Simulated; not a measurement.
## Molecular dynamics of FGaH4S

Input file:

```yaml
crystal:
  periodic: [false, false, false]
  atoms:
    - { symbol: Ga, position_ang: [-0.894692, -0.346421, -0.199116] }
    - { symbol: F, position_ang: [0.72375, -1.378668, 0.250548] }
    - { symbol: H, position_ang: [-1.338391, -0.774666, -1.62805] }
    - { symbol: H, position_ang: [-1.660378, -0.088408, 1.132775] }
    - { symbol: H, position_ang: [1.255016, -0.29495, 0.003183] }
    - { symbol: S, position_ang: [0.989032, 1.222941, -0.419752] }
    - { symbol: H, position_ang: [0.925663, 1.660172, 0.860414] }
basis:
  gaussian: { orbitals: def2-SVP }
hamiltonian:
  xc: b3lyp
  dispersion: d4
md:
  timestep: 0.5
  n_steps: 200
  ensemble: nve
  temperature: 300.0
  initial_velocities: maxwell_boltzmann
  seed: 11098
```

Run as:

```bash
$ dft run input.yaml --threads 2 --pin off --max-ram 3072MiB --backend cpu --events-out ev --progress --plain --runs-dir out
```

It starts at the highest image of a converged band, a first-order saddle point between two minima.

Output, in part (step lines, the closing report, with atoms numbered from 0):

```
md step     0: t =     0.00 fs  T =   300.0 K  F+E_penalty+E_count = -65986.06701686 eV  E_kin = 0.193890 eV  conserved = -65985.87312687 eV  (25 SCF iters)
md step     1: t =     0.50 fs  T =   298.4 K  F+E_penalty+E_count = -65986.06599578 eV  E_kin = 0.192887 eV  conserved = -65985.87310838 eV  (26 SCF iters)
md step     2: t =     1.00 fs  T =   293.5 K  F+E_penalty+E_count = -65986.06275472 eV  E_kin = 0.189688 eV  conserved = -65985.87306668 eV  (27 SCF iters)
md step     3: t =     1.50 fs  T =   286.1 K  F+E_penalty+E_count = -65986.05793721 eV  E_kin = 0.184924 eV  conserved = -65985.87301295 eV  (25 SCF iters)
md step     4: t =     2.00 fs  T =   277.6 K  F+E_penalty+E_count = -65986.05238724 eV  E_kin = 0.179429 eV  conserved = -65985.87295833 eV  (25 SCF iters)
md step     5: t =     2.50 fs  T =   269.3 K  F+E_penalty+E_count = -65986.04696832 eV  E_kin = 0.174055 eV  conserved = -65985.87291309 eV  (25 SCF iters)
md step     6: t =     3.00 fs  T =   262.3 K  F+E_penalty+E_count = -65986.04240038 eV  E_kin = 0.169516 eV  conserved = -65985.87288413 eV  (25 SCF iters)
md step     7: t =     3.50 fs  T =   257.3 K  F+E_penalty+E_count = -65986.03914163 eV  E_kin = 0.166266 eV  conserved = -65985.87287608 eV  (24 SCF iters)
[... lines left out ...]
Total energy: -65986.08926672 eV, -2424.9440535742 hartree
Atom 0 at    -0.817977    -0.228839    -0.219034 Å, force    -1.395911    -1.281786     0.096559 eV/Å
Atom 1 at     0.823413    -1.743999     0.355235 Å, force     0.686194     0.733486    -0.194326 eV/Å
Atom 2 at    -1.289356    -0.916243    -1.543812 Å, force     0.060011     0.028848    -0.026241 eV/Å
Atom 3 at    -1.599015    -0.295545     1.131951 Å, force     0.003650     0.097263     0.055846 eV/Å
Atom 4 at     1.462736    -1.036587     0.191701 Å, force    -0.649534    -0.602661     0.150570 eV/Å
Atom 5 at     0.761630     1.216889    -0.445668 Å, force     1.210770     1.009787    -0.052408 eV/Å
Atom 6 at     0.655422     1.695522     0.817378 Å, force     0.084818     0.015065    -0.029999 eV/Å
Dipole moment:     0.224862     0.088130     0.185248 e Å
```

The steps, from the saved trajectory:

| time (fs) | T (K) | potential energy less start (eV) | conserved less start (meV/atom) |
| --- | --- | --- | --- |
| 0 | 300 | 0.000 | 0.00 |
| 3 | 262 | 0.025 | 0.03 |
| 6 | 252 | 0.031 | 0.01 |
| 9 | 204 | 0.062 | 0.04 |
| 12 | 183 | 0.075 | 0.01 |
| 15 | 137 | 0.105 | 0.04 |
| 18 | 134 | 0.108 | 0.01 |
| 21 | 107 | 0.125 | 0.03 |
| 24 | 103 | 0.127 | 0.01 |
| 27 | 71 | 0.148 | 0.03 |
| 30 | 63 | 0.154 | 0.02 |
| 33 | 56 | 0.158 | 0.02 |
| 36 | 53 | 0.160 | 0.03 |
| 39 | 85 | 0.139 | 0.02 |
| 42 | 116 | 0.119 | 0.03 |
| 45 | 171 | 0.083 | 0.02 |
| 48 | 223 | 0.050 | 0.02 |
| 51 | 266 | 0.022 | 0.02 |
| 54 | 296 | 0.003 | 0.03 |
| 57 | 342 | -0.027 | 0.01 |
| 60 | 354 | -0.035 | 0.04 |
| 63 | 410 | -0.071 | 0.00 |
| 66 | 417 | -0.075 | 0.04 |
| 69 | 479 | -0.115 | -0.01 |
| 72 | 463 | -0.105 | 0.04 |
| 75 | 497 | -0.128 | -0.02 |
| 78 | 440 | -0.090 | 0.03 |
| 81 | 409 | -0.070 | 0.01 |
| 84 | 337 | -0.024 | 0.02 |
| 87 | 279 | 0.014 | 0.03 |
| 90 | 240 | 0.039 | 0.02 |
| 93 | 248 | 0.033 | 0.01 |
| 96 | 251 | 0.032 | 0.05 |
| 99 | 325 | -0.017 | -0.02 |

The run went to its last step. The conserved energy stayed within 0.06 meV per atom of its start (net change 0.0087 meV per atom), so the integration is sound. A run of 0.1 ps of so small a system gives no equilibrium averages. The orbitals stay closed-shell, which can raise the energy where a bond breaks towards radicals; this wasn't checked here.

Between its relaxed ends the band would form F2–H5 and break Ga1–F2, H5–S6. These pairs go: F2–H5 1.23 → 0.97 Å, Ga1–F2 1.97 → 2.31 Å, H5–S6 1.60 → 2.44 Å. In the last frame they stand as after the step (other bonds may differ from the relaxed reactants and products). These pairs come and go: their bonding changes 5 times, last at 92 of 100 fs, so the outcome isn't settled. It ends as FH + GaH3S. Pairs count as bonded within 1.25 times the sum of covalent radii (0.12 Å more for H–H).

Last frame:

```xyz
7
Properties=species:S:1:pos:R:3
Ga -0.818 -0.229 -0.219
F 0.823 -1.744 0.355
H -1.289 -0.916 -1.544
H -1.599 -0.295 1.132
H 1.463 -1.037 0.192
S 0.762 1.217 -0.446
H 0.655 1.696 0.817
```

Run time: 6 min on 2 threads of Intel(R) Xeon(R) Platinum 8259CL CPU @ 2.50GHz (Skylake/Cascade Lake), on a shared host, peak memory 0.19 GiB.
